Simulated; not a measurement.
Consider the ligand exchange at the Si–C bond: `CO[Si]C` + NH₃ → `CO[Si]N` + CH₄.

Calculated with an electronic-structure code (gas phase, PBE0-D4/def2-TZVP geometries, no zero-point term in ΔE). CCSD(T)/CBS is the MP2 limit (def2-TZVPP, def2-QZVPP) plus CCSD(T) − MP2 in def2-TZVPP, frozen cores. This one scheme is used for every species. DFT in def2-TZVPP. One conformer a species, not always the lowest.

Is it downhill or uphill in electronic energy at CCSD(T)/CBS, and by how much? (Best estimate.)

The calculation gave: Downhill: ΔE = -29.6 kcal/mol.

What do these levels give: ωB97M-V, BLYP, BHLYP, CCSD(T)/def2-TZVPP, SCS-MP2/def2-QZVPP, MP2/CBS(def2)? (Best estimate.)

The program gave: ωB97M-V -30.1, BLYP -30.6, BHLYP -31.7, CCSD(T)/def2-TZVPP -29.6, SCS-MP2/def2-QZVPP -30.9, MP2/CBS(def2) -30.7 kcal/mol.

Largest T1 diagnostic among the species: 0.014.

In def2-TZVPP, CCSD(T) changes the Hartree–Fock value by +2.6 kcal/mol (the triples alone add +0.2 kcal/mol) and MP2 changes it by +1.6 kcal/mol. Leaving LDA and LC-ωPBE aside and taking each functional with its dispersion term where it has one, the values, not all of them listed here, spread over 2.9 kcal/mol, from CAM-B3LYP-D4 to revPBE-D4.

Wall-clock times of runs on species here (4 to 10 atoms): revPBE-D4/def2-TZVPP single point (4 runs), 0.25 to 2.6 s each; PBE0-D4/def2-TZVP vibrational analysis (4 runs), 1.7 s to 2.7 min each. They ran on 2 to 4 threads of AMD EPYC 7R13 or Arm Neoverse V2 (where recorded). Some hosts were shared, so the times are rough. The program was a development build.
